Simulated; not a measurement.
Cn, configuration [Hg] 5f14 6p5 6d10 7s2 6f1 (a chosen configuration; the ground configuration is not known).

All-electron calculation, Dirac Kohn-Sham, PBE, spin-unpolarised, spherical densities, finite nucleus; open shells are shared between the two j in proportion to 2j + 1; Fermi nuclear charge, rms radius 6.07 fm (estimated from 0.836 A^(1/3) + 0.57 fm). Program: a radial shooting solver on a logarithmic mesh with Libxc functionals.

Energy parts (eV):
| part | energy |
|---|---|
| total | -1288549.92 |
| kinetic | 1838726.74 |
| electron-nucleus | -3566835.42 |
| Hartree | 458680.38 |
| exchange-correlation | -19121.63 |

Orbitals (lengths in bohr, moments of r in powers of bohr; <r^-3> diverges for s and p1/2; r(max) is where P^2 peaks):
orbital      occ.  eigenvalue (eV)    r(max)     <r^-3>  small-component weight
1s1/2           2        -191348.4  0.005281          -                2.06e-01
2s1/2           2        -38875.67   0.03464          -                5.08e-02
2p1/2           2        -37915.39   0.02255          -                5.16e-02
2p3/2           4        -27074.63   0.03458      74110                3.89e-02
3s1/2           2        -10414.42   0.09979          -                1.79e-02
3p1/2           2        -9934.022   0.09065          -                1.80e-02
3p3/2           4        -7314.738    0.1139      20150                1.42e-02
3d3/2           4        -6550.733   0.08610       3651                1.41e-02
3d5/2           6        -6103.058   0.09178       2428                1.33e-02
4s1/2           2        -2975.487    0.2211          -                6.96e-03
4p1/2           2        -2738.435    0.2152          -                6.89e-03
4p3/2           4        -1992.893    0.2578       5907                5.44e-03
4d3/2           4        -1621.648    0.2438       1047                5.21e-03
4d5/2           6        -1501.196    0.2547      670.9                4.91e-03
4f5/2           6        -1014.004    0.2082      182.5                4.55e-03
4f7/2           8        -978.5954    0.2128      165.3                4.43e-03
5s1/2           2        -775.1605    0.4407          -                2.63e-03
5p1/2           2        -668.9370    0.4444          -                2.53e-03
5p3/2           4        -455.9551    0.5245       1680                1.94e-03
5d3/2           4        -300.5693    0.5421      268.9                1.69e-03
5d5/2           6        -270.3935    0.5646      168.6                1.58e-03
6s1/2           2        -146.2300    0.8738          -                7.83e-04
6p1/2     1.66667        -107.9010    0.9166          -                6.89e-04
5f5/2           6         -87.4277    0.6078      33.88                1.15e-03
5f7/2           8         -81.0809    0.6202      30.11                1.10e-03
6p3/2     3.33333         -63.3565     1.109      327.4                4.60e-04
6d3/2           4         -19.8612     1.326      33.13                2.69e-04
7s1/2           2         -17.0544     2.005          -                1.27e-04
6d5/2           6         -16.3117     1.406      19.18                2.32e-04
7p1/2           0          -9.1890     2.344          -                8.13e-05
7p3/2           0          -5.3330     3.104      25.14                4.31e-05
7d3/2           0          -1.1081     8.529     0.3879                4.95e-06
7d5/2           0          -1.0667     8.982     0.2270                4.29e-06
6f5/2    0.428571          -0.4344     16.63  0.0004773                8.71e-07
6f7/2    0.571429          -0.4344     16.63  0.0004710                8.71e-07

The highest occupied level is 6f7/2 at -0.434 eV. The configuration is held as typed, so some empty levels lie below it. The density falls to 0.001 e/bohr^3 at r = 4.02 bohr.

Run on one thread of a shared host, so times are rough (Arm Neoverse V2): 0.27 s of CPU time, 0.27 s wall, 18 iterations on 2440 mesh points.
